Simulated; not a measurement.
Reactions of C2H5BBrCl, SMILES `BCC(Cl)Br`.

Computed with an electronic-structure code on PBE0-D4/def2-TZVP structures; ΔE is electronic, products minus reactants. CCSD(T)/CBS is the MP2 limit (def2-TZVPP, def2-QZVPP) plus CCSD(T) − MP2 in def2-TZVPP, frozen cores. This one scheme is used for every species. Functionals use def2-TZVPP. For Br, Ge, Se outer-core shells are correlated without core-valence functions, which leaves a few kJ/mol of doubt a bond. Scalar relativity is left out up to krypton. Each species was taken in one conformer, which may not be the lowest.

```csv
reaction,r2SCAN-D4 (eV)
`BCC(Cl)Br` + `N=C[SeH]` → `BC/N=C/[SeH]` + `ClCBr`,0.33
`BCC(Cl)Br` + HCl → `ClC(Cl)Br` + `BC`,0.52
`BCC(Cl)Br` + `C[NH][GeH3]` → `B[N](C)[GeH3]` + `CC(Cl)Br`,-1.62
`BCC(Cl)Br` + H₂O → `OC(Cl)Br` + `BC`,0.18
`BCC(Cl)Br` + H–F → `BF` + `CC(Cl)Br`,-1.51
`BCC(Cl)Br` + `O=[C](O)[GeH3]` → `BO[C](=O)[GeH3]` + `CC(Cl)Br`,-1.06
`BCC(Cl)Br` + `CBS` → `BSBC` + `CC(Cl)Br`,-0.74
`BCC(Cl)Br` + `[OH][AlH][Cl]` → `BC[O][AlH][Cl]` + `ClCBr`,0.75
`BCC(Cl)Br` + `[OH][Al]([Cl])[Cl]` → `B[O][Al]([Cl])[Cl]` + `CC(Cl)Br`,-1.41
`BCC(Cl)Br` + `CBS` → `BCBS` + `CC(Cl)Br`,-0.16
```

(1) Give the CCSD(T)/CBS values in the same order. (Best estimate.)

Largest T1 diagnostic: 0.015, for `BO[C](=O)[GeH3]`.

Answers

(1) The program gave: 0.37, 0.59, -1.63, 0.41, -1.43, -1.11, -0.74, 0.83, -1.39, -0.15 eV.

Wall-clock times of runs on species here (2 to 12 atoms): PBE0-D4/def2-TZVPP single point (23 runs), 0.15 to 9.6 s each on 2 to 4 threads; PBE0-D4/def2-TZVP vibrational analysis (20 runs), 0.8 s to 5.5 min each on 2 to 4 threads, plus one NVIDIA H100 GPU for one of the runs. They ran on various AMD EPYC, Arm Neoverse and Intel Xeon processors (where recorded). Some hosts and some GPUs were shared with other jobs. The program was a development build.
